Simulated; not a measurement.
Reactions of CH3BrSn, SMILES `[CH3][Sn][Br]`.

Program: an electronic-structure code. Geometries: PBE0-D4/def2-TZVP. ΔE: electronic, gas phase. CCSD(T)/CBS is the MP2 limit (def2-TZVPP, def2-QZVPP) plus CCSD(T) − MP2 in def2-TZVPP, frozen cores. This one scheme is used for every species, atoms too. Open shells (•) are unrestricted, without spin–orbit coupling. Spin–orbit coupling would lower the free atoms: a little for C; clearly for Br; strongly for Sn. def2 core potentials past Kr. For Br, Mg, Sn outer-core shells are correlated without core-valence functions, so the limit isn't a true one: a few kJ/mol of doubt a bond, and 10 to 20 or more in all where bonds break to atoms. Scalar relativity is left out up to krypton. One conformer a species, not always the lowest.

(1) Order these by ΔE at CCSD(T)/CBS, lowest first. (An estimate is asked.)
A. `[CH3][Sn][Br]` + HCl → `[CH3][Sn][Cl]` + HBr
B. `[CH3][Sn][Br]` + CH₃OH → `C[O][Sn][CH3]` + HBr
C. `[CH3][Sn][Br]` + NH₃ → `[CH3][Sn][NH2]` + HBr
D. `[CH3][Sn][Br]` + H–F → `[F][Sn][Br]` + CH₄
E. `[CH3][Sn][Br]` + `C[O][Mg][OH]` → `C[O][Sn][CH3]` + `[OH][Mg][Br]`
F. `[CH3][Sn][Br]` + HBr → `[Br][Sn][Br]` + CH₄
G. `[CH3][Sn][Br]` → Br• + C• + 3 H• + Sn•
H. `[CH3][Sn][Br]` + H₂S → `[CH3][Sn][SH]` + HBr

Largest T1 diagnostic: 0.017, for `C[O][Sn][CH3]`.

Answers

(1) F (-1.86 eV), D (-1.38 eV), E (-0.06 eV), A (+0.17 eV), H (+0.48 eV), B (+0.90 eV), C (+1.13 eV), G (+19.74 eV).

Wall times of runs on species here (2 to 10 atoms): PBE0-D4/def2-TZVPP single point (16 runs), 0.15 to 5.5 s each on 2 to 4 threads; PBE0-D4/def2-TZVP vibrational analysis (16 runs), 1.2 to 79 s each on 2 to 4 threads, plus one NVIDIA H100 GPU for one of the runs. They ran on various AMD EPYC and Arm Neoverse processors (where recorded). Some hosts and some GPUs were shared, so the times are rough. The program was a development build.
